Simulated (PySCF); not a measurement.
Harmonic spectrum computed at r2SCAN in the def2-TZVP basis family (core potentials from Rb on, PySCF, no spin–orbit coupling):

```json
{"ω (cm⁻¹)": "270", "IR (km/mol)": "2.3"}
{"ω (cm⁻¹)": "892", "IR (km/mol)": "57.9"}
{"ω (cm⁻¹)": "956", "IR (km/mol)": "22.9"}
```

Task: Which molecule gave it? In each, all ligands are bound to the one heavy central atom.
A. TaO₂ (doublet)
B. IrO₂ (quartet)
C. NbO₂ (doublet)
D. MoO₂ (triplet)
E. PtO₂ (singlet)

Result: B. It has C2v symmetry with Ir–O 1.724 Å (×2).

Cost: 5 timed runs behind this (inputs of 3 atoms) needed 16 to 55 s of wall time each (median 44 s), on 4 to 8 threads of various Arm Neoverse and Intel Xeon processors (where recorded). Some hosts were shared, so the times are rough.
